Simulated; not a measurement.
`FC1[SiH2][Se]1` → `F[SiH]1C[Se]1`  (isomerisation)

Isolated molecules relaxed with PBE0-D4/def2-TZVP; ΔE leaves out vibrations. CCSD(T)/CBS is the MP2 limit (def2-TZVPP, def2-QZVPP) plus CCSD(T) − MP2 in def2-TZVPP, frozen cores. Functionals use def2-TZVPP. For Se outer-core shells are correlated without core-valence functions, which leaves a few kJ/mol of doubt a bond. Scalar relativity is left out up to krypton.

| species | BLYP energy (Eh) |
| --- | --- |
| `FC1[SiH2][Se]1` | -2830.85957 |
| `F[SiH]1C[Se]1` | -2830.94254 |

(1) Work out ΔE.

(2) What do rigid-rotor, harmonic-oscillator terms from PBE0-D4/def2-TZVP frequencies (298.15 K, 1 bar) make of the CCSD(T)/CBS value? (Estimate.)

Largest T1 diagnostic among the species: 0.012.

Results:

(1) ΔE = (-2830.94254) − (-2830.85957) = -0.08297 Eh = -217.8 kJ/mol. CCSD(T)/CBS gives -237.9 kJ/mol.

(2) The program gave: ΔZPE = +6.9 kJ/mol, ΔH = -231.0 kJ/mol, ΔS = 0 J/(mol·K), ΔG = -231.1 kJ/mol.

From PBE to PBE0 (25 % exact exchange), in def2-TZVPP and without D4, ΔE moves by −10.4 kJ/mol. Leaving LDA and LC-ωPBE aside and taking each functional with its dispersion term where it has one, the values, not all of them listed here, spread over 25.7 kJ/mol, from BHLYP-D4 to revPBE-D4.

Wall times of runs on species here (7 atoms): revPBE-D4/def2-TZVPP single point (2 runs), 2.1 to 2.7 s each; BHLYP-D4/def2-TZVPP single point (2 runs), 3.3 to 4 s each; MP2/def2-QZVPP single point (2 runs), 19 to 23 s each; PBE0-D4/def2-TZVP vibrational analysis (2 runs), 1.7 to 2.2 min each. They ran on 2 threads of AMD EPYC 7B13 or Arm Neoverse V1. The hosts were shared, and the program was a development build.
